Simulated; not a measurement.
Species: SnH₂, net charge 2, singlet state. 
Structure (B3LYP-D3(BJ)/def2-TZVP minimum search):
SMILES: [H][H+2].[Sn]
```xyz
3

Sn     0.0002    -0.0006    -0.0940
H      0.3816     0.0404     2.3510
H     -0.3914    -0.0091     2.3498
```
Charge +2, spin multiplicity 1.

Basis-set convergence of Hartree-Fock and MP2 correlation energies (hartree) with the program. Cores are frozen in the correlated levels unless marked. Spin-orbit coupling is left out. The frozen core is the preceding noble-gas configuration, with the filled d and f shells of earlier blocks. In def2 rows, elements after Kr have scalar-relativistic effective core potentials.

```tsv
basis	functions	E(HF)	E(corr, MP2)
def2-SVPD	48	-213.72291	-0.05182
def2-TZVPPD	90	-213.73020	-0.06001
def2-QZVPPD	154	-213.73161	-0.06277
```

Extrapolating the two largest sets (X = 3 and 4) as X^-3: E(corr) = (64·(-0.06277) - 27·(-0.06001))/37 = -0.0648 Eh, an estimate of the basis-set limit. The largest set recovers 96.9 % of it, the smallest 80.0 %.
